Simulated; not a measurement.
Series W(O)2X2: PBE-D4/def2-TZVP single points on relaxed structures, gas phase. Core potentials for W, no spin–orbit coupling. Names give formal oxidation states. The structures are stationary points that may keep the symmetry of their start. Remarks come from the PBE and PBE0 runs and from stability tests at other levels; not every state was tested. HOMO above LUMO (over both spins in singlets and doublets, within one spin in higher multiplets; at PBE or PBE0), or a gap under 0.15 eV within one spin, warns that the state may not be the lowest or that an electron is smeared out.

| species | atoms | state | geometry | HOMO (eV) | LUMO (eV) | gap (eV) | vertical IE (eV) | vertical triplet (eV) | point group (within 0.1 Å) | remarks |
| --- | --- | --- | --- | --- | --- | --- | --- | --- | --- | --- |
| WO2Br2 (WBr2O2) | 5 | singlet | B3LYP-D4/def2-SVP | -7.99 | -4.16 | 3.83 | 10.77 | 3.80 | C2v | gap within one spin near zero at PBE or PBE0 (+1 doublet), gap within one spin near zero at PBE or PBE0 (triplet) |
| WO2Cl2 (WCl2O2) | 5 | singlet | r2SCAN-D4/def2-SVP | -8.10 | -4.05 | 4.06 | 11.27 | 4.17 | C2v | gap within one spin near zero at PBE or PBE0 (+1 doublet), gap within one spin near zero at PBE or PBE0 (triplet) |
| WO2(OH)2 (WO4H2) | 7 | singlet | PBE-D4/def2-SVP | -7.31 | -2.55 | 4.76 | 10.78 | 4.81 | C2 | – |
| WO2(CH3)2 (C2H6O2W) | 11 | singlet | PBE0-D4/def2-SVP | -7.24 | -3.16 | 4.08 | 10.19 | 3.96 | C2v | gap within one spin near zero at PBE or PBE0 (+1 doublet), gap within one spin near zero at PBE or PBE0 (triplet) |
| WO2(SMe)2 (C2H6O2S2W) | 13 | singlet | r2SCAN-D4/def2-SVP | -6.33 | -3.08 | 3.25 | 8.90 | 3.20 | – | – |

Estimate the rows for WO2F2 (singlet, PBE-D4/def2-SVP geometry); WO2(NH2)2 (WN2O2H4) (singlet, B3LYP-D4/def2-SVP geometry).


| species | atoms | state | geometry | HOMO (eV) | LUMO (eV) | gap (eV) | vertical IE (eV) | vertical triplet (eV) | point group (within 0.1 Å) | remarks |
| --- | --- | --- | --- | --- | --- | --- | --- | --- | --- | --- |
| WO2F2 | 5 | singlet | PBE-D4/def2-SVP | -8.16 | -3.56 | 4.59 | 11.84 | 4.69 | C2v | – |
| WO2(NH2)2 (WN2O2H4) | 9 | singlet | B3LYP-D4/def2-SVP | -6.40 | -2.15 | 4.25 | 9.45 | 4.44 | C2v | gap within one spin near zero at PBE or PBE0 (+1 doublet), gap within one spin near zero at PBE or PBE0 (triplet) |

The gap (eV) runs from 3.25 (WO2(SMe)2) to 4.76 (WO2(OH)2). The vertical IE (eV) runs from 8.90 (WO2(SMe)2) to 11.84 (WO2F2). The vertical triplet (eV) runs from 3.20 (WO2(SMe)2) to 4.81 (WO2(OH)2).

Time and hardware: 35 of the runs behind this (inputs of 5 to 13 atoms) needed 1 s to 2.9 min of wall time each (median 4.9 s), on 2 to 4 threads of various AMD EPYC, Arm Neoverse and Intel Xeon processors, plus one NVIDIA H100 GPU for 4 of the runs. For example: PBE0-D4/def2-TZVP single point (7 runs, 5 to 13 atoms), 1.4 to 7 s each on 2 to 4 threads, plus one NVIDIA H100 GPU for one of the runs; PBE0-D4/def2-SVP relaxation (11 atoms), 6.5 s on 4 threads; B3LYP-D4/def2-SVP relaxation (2 runs, 5 to 9 atoms), 14 to 15 s each on 4 threads; r2SCAN-D4/def2-SVP relaxation (2 runs, 5 to 13 atoms), 12 s to 2.9 min each on 2 to 4 threads. The times give a sense of scale, and aren't a controlled comparison. The hosts and some GPUs were shared, and the program was a development build.
